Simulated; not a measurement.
Results of a calculation; reference values are marked as such.
Coulomb parameter of the 6d shell of the bohrium ion Bh2+ in the model configuration [Rn] 5f14 6d4 7s1, as a second difference U = [E(n + 0.25) + E(n - 0.25) - 2 E(n)] / (0.25)^2 with all orbitals relaxed. "Bare": the charge of the atom changes with n. "Screened": the 7s shell takes up the change at fixed total charge, which measures U(6d,6d) + U(7s,7s) - 2 U(6d,7s). Level of theory: scalar-relativistic Kohn-Sham, LDA (Slater exchange, Perdew-Wang correlation), spin-unpolarised, spherical densities, finite nucleus; Fermi nuclear charge, rms radius 5.97 fm (estimated from 0.836 A^(1/3) + 0.57 fm) (a radial shooting solver on a logarithmic mesh with Libxc functionals).

\begin{tabular}{lrr}
case & configuration & E - E(n) (eV) \\ \hline
start & [Rn] 5f14 6d4 7s1 & 0.000 \\
bare +0.25 & [Rn] 5f14 6d4.25 7s1 & -5.164 \\
bare -0.25 & [Rn] 5f14 6d3.75 7s1 & 5.804 \\
screened +0.25 & [Rn] 5f14 6d4.25 7s0.75 & 0.319 \\
screened -0.25 & [Rn] 5f14 6d3.75 7s1.25 & -0.291 \\
\end{tabular}

U(bare) = 10.235 eV, U(screened by 7s) = 0.441 eV, against the Slater integral F0(6d,6d) = 12.504 eV with frozen orbitals.

Timing: 5 timed runs behind this needed 0.25 to 0.27 s of wall time each (median 0.26 s), on one thread (processor not recorded).
